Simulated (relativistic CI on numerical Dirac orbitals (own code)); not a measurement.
**Fr69+: q coefficients and field-shift factors**

Calculated at this level of theory: Dirac-Coulomb-Breit CI, separate exchange-only KLI orbitals for each configuration, derivatives by finite differences, unscaled Slater integrals, QED left out (own radial code, finite nucleus).

CI space (outside the closed core [Ne]): 3s²3p⁶, 3s²3p⁵3d, 3s3p⁶3d, 3p⁶3d², 3p⁵3d³. Double excitations out of closed p, d and f shells are left out; levels of such configurations are missing from the list, as are those of other unlisted configurations, and high levels can miss mixing partners.

With x = (α/α₀)² − 1 an excitation energy changes as ω = ω₀ + qx; K = 2q/ω₀ is the relative enhancement. Terms are leading LS components, so labels can repeat. The field-shift factor is F = δν/δ⟨r²⟩ for the transition from the lowest level.

Lowest level 3s²3p⁶ ¹S0.

```tsv
Level	ω₀ (cm⁻¹)	q (cm⁻¹)	K	F (GHz/fm²)
3s²3p⁵3d ³P°0	2379088	205100	0.172	61.7
3s²3p⁵3d ³P°1	2501153	220800	0.177	63.6
3s²3p⁵3d ³F°3	2526370	191400	0.152	62.6
3s²3p⁵3d ³D°2	2571603	202400	0.157	63.2
3s²3p⁵3d ³F°4	3792214	1.567e+06	0.827	132
3s²3p⁵3d ¹D°2	3849920	1.579e+06	0.82	132
3s²3p⁵3d ³D°3	3960116	1.579e+06	0.798	134
3s²3p⁵3d ¹P°1	4255587	1.608e+06	0.756	123
3s²3p⁵3d ³F°2	8633749	8.413e+06	1.95	-2610
3s²3p⁵3d ³D°1	9006653	8.464e+06	1.88	-2610
3s²3p⁵3d ³P°2	9989174	9.81e+06	1.96	-2540
3s²3p⁵3d ³F°3	10038841	9.811e+06	1.95	-2540
3s3p⁶3d ³D1	11012369	9.117e+06	1.66	-28000
```

At this charge energies of transitions that change n are usually good to better than 1 %, and those within a shell (Δn = 0) to a few per cent.
